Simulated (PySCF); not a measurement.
Order these species by their calculated properties.

All species are isolated and taken at one optimised geometry, non-relativistic unless stated; the electronic structure was computed with PySCF and density fitting.

Dipoles, sizes and rotational constants follow the conformer. The torsions of the flexible species, by atom-mapped SMILES:
- `[CH2:1]=[C:2]([CH:3]=[O:4])[SiH:5]([SiH3:6])[SiH3:7]`: C1–C2–C3–O4 180°, C1–C2–Si5–Si6 115°
- `[CH3:1][c:2]1[cH:3][c:4]([F:5])[cH:6][cH:7][c:8]1[NH2:9]`: H–N9–C8–C7 156°, H–N9–C8–C7 19°
- `[CH3:1][CH2:2][CH2:3][n:4]1[cH:5][cH:6][cH:7][n:8]1`: C1–C2–C3–N4 69°, C2–C3–N4–C5 84°
- `[CH3:1][CH2:2][n:3]1[cH:4][c:5]([CH3:6])[cH:7][n:8]1`: C1–C2–N3–C4 -80°
- `[NH2:1][C:2](=[O:3])[Si@H:4]1[CH2:5][CH2:6][O:7]1`: N1–C2–Si4–C5 -73°, H–N1–C2–O3 4°, H–N1–C2–O3 172°
- `[CH3:1][C:2]([F:3])([F:4])[O:5][CH:6]1[CH2:7][CH2:8]1`: C1–C2–O5–C6 -179°, C2–O5–C6–C7 -157°
- `[CH3:1]/[CH:2]=[C:3](/[CH3:4])[C:5](=[O:6])[F:7]`: C2–C3–C5–O6 -2°
- `[Cl:1][CH2:2][CH:3]1[CH:4]=[CH:5][O:6][CH:7]=[CH:8]1`: Cl1–C2–C3–C4 -62°
- `[CH3:1][P:2]([CH3:3])(=[O:4])[CH:5]1[CH2:6][CH2:7]1`: C1–P2–C5–C6 -91°
- `[CH3:1][C:2]([CH3:3])([CH2:4][F:5])[C:6](=[O:7])[F:8]`: C1–C2–C4–F5 61°, C1–C2–C6–O7 120°
- `[CH3:1][CH2:2][P@H:3](=[O:4])[CH:5]1[CH2:6][CH2:7]1`: C1–C2–P3–O4 -56°, C2–P3–C5–C6 90°

The conformers of `C[C@@H]1CC[P@H](=O)C1` aren't listed.

**Question.** Rank by static isotropic polarisability, lowest first (PBE0/def2-SVPD at GFN2-xTB geometries).
A. `c1(ccc(F)cc1C)N`
B. `NC(=O)[Si@H]1CCO1`
C. `CC(F)(F)OC1CC1`
D. `C=C(C=O)[SiH]([SiH3])[SiH3]`
E. `CCCn1cccn1`
F. `CCn1cc(C)cn1`

**Answer.** C (64.0 au), B (73.6 au), E (82.4 au), F (84.0 au), A (90.1 au), D (128.7 au).

**Question.** Rank by HOMO–LUMO gap, lowest first (PBE0/def2-SVPD at GFN2-xTB geometries).
A. `CCn1cc(C)cn1`
B. `c1(cc(c(cc1)N)C)F`
C. `CCCN1C=CC=N1`
D. `CC(F)(F)OC1CC1`

**Answer.** B (5.63 eV), A (7.17 eV), C (7.47 eV), D (9.05 eV).

**Question.** Give the two extremes of that set in kcal/mol.

**Answer.** `Cc1cc(F)ccc1N`: 130 kcal/mol; `CC(F)(F)OC1CC1`: 209 kcal/mol.

**Question.** Rank by dipole moment, lowest first (PBE0/def2-SVPD at GFN2-xTB geometries).
A. `CC1=C(C)N(C)N=C1`
B. `C/C=C(/C)C(=O)F`
C. `CC(F)(F)OC1CC1`
D. `Cc1n[nH]c(C)c1C`
E. `CCn1cc(C)cn1`

**Answer.** C (1.26 D), E (2.29 D), D (2.48 D), A (2.73 D), B (3.50 D).

**Question.** Rank by lowest triplet excitation (Tamm–Dancoff), highest first (TDA PBE0/def2-SVPD at GFN2-xTB geometries).
A. `CCn1cc(C)cn1`
B. `ClCC1C=COC=C1`
C. `c1c(F)ccc(N)c1C`
D. `C[C@@H]1CC[P@H](=O)C1`

**Answer.** D (6.62 eV), A (4.67 eV), B (3.84 eV), C (3.71 eV).

**Question.** Rank by HOMO energy, highest first (PBE0/def2-SVPD at GFN2-xTB geometries).
A. `C/C=C(/C)C(=O)F`
B. `C=C(C=O)[SiH]([SiH3])[SiH3]`
C. `CC(F)(F)OC1CC1`
D. `CP(C)(=O)C1CC1`
E. `CCCN1C=CC=N1`
F. `CC(C)(CF)C(=O)F`
G. `c1(cn(nc1)CC)C`

**Answer.** G (-6.68 eV), E (-7.11 eV), D (-7.57 eV), B (-7.78 eV), A (-7.88 eV), C (-8.17 eV), F (-9.11 eV).

**Question.** Rank by electronic spatial extent ⟨r²⟩ about the centre of nuclear charge, lowest first (PBE0/def2-SVPD at GFN2-xTB geometries).
A. `C=C(C=O)[SiH]([SiH3])[SiH3]`
B. `Cc1cc(F)ccc1N`
C. `Cc1n[nH]c(C)c1C`
D. `CC[P@H](=O)C1CC1`
E. `Cc1cnn(C)c1C`
F. `ClCC1C=COC=C1`

**Answer.** E (965 bohr²), C (987 bohr²), F (1041 bohr²), D (1080 bohr²), B (1211 bohr²), A (1528 bohr²).

Time and hardware: 14 timed runs behind this (TDDFT PBE0/def2-SVPD; inputs of 14 to 18 atoms) took 31 s to 2.3 min of wall time each (median 61 s), on one thread of various Arm Neoverse and Intel Xeon processors (where recorded). Some hosts were shared, so the times are rough.
